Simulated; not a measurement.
The numbers below are computed, except where a source is named.
Lr78+, 25 electrons, occupied as [Ar] 3d6 6f1 (not the ground configuration). Level of theory: Dirac Kohn-Sham, BLYP, spin-unpolarised, spherical densities, finite nucleus; open shells are shared between the two j in proportion to 2j + 1; Fermi nuclear charge, rms radius 5.95 fm (estimated from 0.836 A^(1/3) + 0.57 fm) (a radial shooting solver on a logarithmic mesh with Libxc functionals).

Unscreened Slater integrals over Kohn-Sham orbitals (hartree). Large and small components are both included.

F0(6f7/2,6f7/2): 1.5146
F2(6f7/2,6f7/2): 0.76896
F4(6f7/2,6f7/2): 0.53627
F6(6f7/2,6f7/2): 0.41583
F0(6f7/2,6f5/2): 1.5263
F2(6f7/2,6f5/2): 0.76878
F4(6f7/2,6f5/2): 0.53479
G2(6f7/2,6f5/2): 0.76502
G4(6f7/2,6f5/2): 0.53259
G6(6f7/2,6f5/2): 0.41270
F0(6f7/2,3d5/2): 2.2016
F2(6f7/2,3d5/2): 0.43481
F4(6f7/2,3d5/2): 0.23288
G1(6f7/2,3d5/2): 0.35256
G3(6f7/2,3d5/2): 0.23480
G5(6f7/2,3d5/2): 0.17126
F0(6f7/2,3d3/2): 2.2100
F2(6f7/2,3d3/2): 0.42036
G3(6f7/2,3d3/2): 0.22186
G5(6f7/2,3d3/2): 0.16120
F0(6f5/2,6f5/2): 1.5385
F2(6f5/2,6f5/2): 0.76918
F4(6f5/2,6f5/2): 0.53384
F0(6f5/2,3d5/2): 2.2548
F2(6f5/2,3d5/2): 0.46084
F4(6f5/2,3d5/2): 0.24847
G1(6f5/2,3d5/2): 0.35507
G3(6f5/2,3d5/2): 0.23738
G5(6f5/2,3d5/2): 0.17341
F0(6f5/2,3d3/2): 2.2643
F2(6f5/2,3d3/2): 0.44650
G1(6f5/2,3d3/2): 0.37044
G3(6f5/2,3d3/2): 0.24342
F0(3d5/2,3d5/2): 7.8187
F2(3d5/2,3d5/2): 4.0500
F4(3d5/2,3d5/2): 2.6220
F0(3d5/2,3d3/2): 7.9987
F2(3d5/2,3d3/2): 4.0992
G2(3d5/2,3d3/2): 3.9317
G4(3d5/2,3d3/2): 2.5429
F0(3d3/2,3d3/2): 8.1981
F2(3d3/2,3d3/2): 4.1710

Time and hardware: the calculation behind this took 0.18 s on one thread (processor not recorded).
